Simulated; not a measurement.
Computed with an electronic-structure code on PBE0-D4/def2-TZVP structures; ΔE is electronic, products minus reactants. CCSD(T)/CBS adds triple-zeta CCSD(T) − MP2 to the extrapolated MP2 energy (def2 sets, frozen cores). This one scheme is used for every species. Functionals use def2-TZVPP. def2 core potentials past Kr. For Nb outer-core shells are correlated without core-valence functions, which leaves a few kJ/mol of doubt a bond. Each species was taken in one conformer, which may not be the lowest.

Consider the ligand exchange at the Nb–C bond: `[CH3][Nb](=[O])([F])[Cl]` + NH₃ → `[NH2][Nb](=[O])([F])[Cl]` + CH₄.

`[CH3][Nb](=[O])([F])[Cl]`:

Z-matrix (Å, degrees):
```
C
Nb 1 2.130
H 1 1.094 2 109.6
H 1 1.095 2 110.3 3 -120.5
H 1 1.095 2 110.0 3 118.7
O 2 1.683 1 103.3 3 -59.9
F 2 1.862 1 108.6 3 -176.4
Cl 2 2.291 1 107.9 3 56.7
```

NH₃:

Cartesian coordinates in Å:
```
N 0.198 0.138 0.146
H -0.721 0.255 0.555
H 0.141 0.464 -0.811
H 0.382 -0.857 0.110
```

`[NH2][Nb](=[O])([F])[Cl]`:

Z-matrix (Å, degrees):
```
Nb
O 1 1.684
F 1 1.872 2 110.7
N 1 1.944 2 103.9 3 118.7
Cl 1 2.306 2 110.6 3 -123.4
H 4 1.012 1 124.2 2 -179.3
H 4 1.010 1 124.9 2 1.4
```

CH₄:

Cartesian coordinates in Å:
```
C 0.000 0.000 0.000
H 0.255 -0.019 1.059
H -0.429 0.969 -0.252
H -0.725 -0.785 -0.213
H 0.899 -0.165 -0.593
```

```
          level  ΔE (kJ/mol)
    LDA (SPW92)       -117.4
      revPBE-D4       -115.1
         B2PLYP       -119.2
CCSD/def2-TZVPP       -112.4
```

**Question.** What does CCSD(T)/CBS give? (An estimate is asked.)

**Answer.** The calculation gave: -112.4 kJ/mol. The listed levels differ from it by -5.0, -2.7, -6.8, 0.0 kJ/mol.

Largest T1 diagnostic among the species: 0.022, so the coupled-cluster value is less sure than usual.

Leaving LDA and LC-ωPBE aside and taking each functional with its dispersion term where it has one, the values, not all of them listed here, spread over 7.4 kJ/mol, from CAM-B3LYP-D4 to HSE06-D4. At CCSD(T), def2-SVP lies −19.1 kJ/mol from the extrapolated value and def2-TZVPP −1.3 kJ/mol.

CCSD(T)/CBS has its own doubt, a few kJ/mol and more with outer-core shells, so smaller differences from it don't rank the levels.

Wall-clock times of runs on species here (4 to 8 atoms): revPBE-D4/def2-TZVPP single point (4 runs), 0.25 to 2.2 s each; PBE-D4/def2-TZVPP single point (4 runs), 0.3 to 2.6 s each; B3LYP-D4/def2-TZVPP single point (4 runs), 0.4 to 4.6 s each; LC-wPBE/def2-TZVPP single point (3 runs), 0.75 to 2.7 s each; PBE0-D4/def2-TZVP relaxation (4 runs), 0.85 to 24 s each; CCSD(T)/def2-TZVPP single point (4 runs), 0.55 s to 3.9 min each. They ran on 2 to 4 threads of various AMD EPYC and Arm Neoverse processors (where recorded). Some hosts were shared, and the program was a development build.
